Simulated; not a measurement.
Md XXVI, 76 electrons, occupied as [Xe] 4f14 5d8 (the NIST ground configuration). Method: non-relativistic Kohn-Sham, TPSS, spin-polarised, spherical densities, point nucleus; open shells are filled with parallel spins first (spin-orbit coupling, left out, can overturn this in heavy ions); meta-GGA in the generalised Kohn-Sham scheme; relativity is left out, which matters for an element this heavy; computed with a radial shooting solver on a logarithmic mesh with Libxc functionals.

Unscreened Slater integrals over Kohn-Sham orbitals (hartree). They are taken over the spin-up orbitals.

integral,value
"F0(5d,5d)",1.3570
"F2(5d,5d)",0.72397
"F4(5d,5d)",0.50139
"F0(5d,5p)",1.3851
"F2(5d,5p)",0.74245
"G1(5d,5p)",0.94200
"G3(5d,5p)",0.60413
"F0(5d,5s)",1.3985
"G2(5d,5s)",0.73682
"F0(5p,5p)",1.4161
"F2(5p,5p)",0.76712
"F0(5p,5s)",1.4306
"G1(5p,5s)",0.99480
"F0(5s,5s)",1.4458

Derived for the open shells (J is the average intra-shell exchange parameter used in DFT+U). 5d: Racah B = F2/49 - 5 F4/441 = 0.009090 hartree, C = 35 F4/441 = 0.03979 hartree, C/B = 4.38, F4/F2 = 0.693, J = (F2 + F4)/14 = 0.08753 hartree.

Time and hardware: the calculation behind this needed 0.22 s of wall time on one thread (processor not recorded).
